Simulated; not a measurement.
The einsteinium ion Es75+, 24 electrons, occupied as [Ar] 3d6 (the NIST ground configuration).

Method: scalar-relativistic Kohn-Sham, SCAN, spin-polarised, spherical densities, finite nucleus; open shells are filled with parallel spins first (spin-orbit coupling, left out, can overturn this in heavy ions); meta-GGA in the generalised Kohn-Sham scheme; Fermi nuclear charge, rms radius 5.85 fm (estimated from 0.836 A^(1/3) + 0.57 fm); computed with a radial shooting solver on a logarithmic mesh with Libxc functionals.

Energy parts (eV):
| part | energy |
|---|---|
| total | -751084.14 |
| kinetic | 943815.74 |
| electron-nucleus | -1773176.32 |
| Hartree | 86892.83 |
| exchange-correlation | -8616.39 |

Orbitals (lengths in bohr, moments of r in powers of bohr):
orbital  occ.  eigenvalue (eV)       <r^4>
1s up       1        -145038.0   1.311e-07
1s down     1        -145036.9   1.311e-07
2s up       1        -32597.79  0.00001693
2s down     1        -32569.07  0.00001688
2p up       3        -27438.50  0.00001657
2p down     3        -27411.93  0.00001651
3s up       1        -12245.61   0.0005207
3s down     1        -12202.46   0.0005241
3p up       3        -10792.63   0.0006240
3p down     3        -10751.62   0.0006287
3d up       5        -9784.775   0.0004513
3d down     1        -9734.239   0.0004561

The highest occupied level is 3d down at -9734.2 eV. Spin moment in Bohr magnetons: 4. The spin density at the nucleus is -354 e/bohr^3 (1s -112, 2s -1338, 3s 1095). Summed over all electrons, <r^2> = 0.2814 bohr^2, which gives a Langevin (diamagnetic) susceptibility term of -0.223 x 10^-6 cm^3/mol. For comparison, the ionisation energy in NIST's Atomic Spectra Database is 9720 eV (theoretical). In exact Kohn-Sham theory the highest level is minus the ionisation energy, but local and semilocal functionals leave it too shallow, through self-interaction and a potential that decays too fast; potentials with the right tail come closer.

Empty levels of this run are not shown, since the potential may be unsettled where no density lies.

Timing: the run behind this needed 0.19 s of wall time on one thread (processor not recorded).
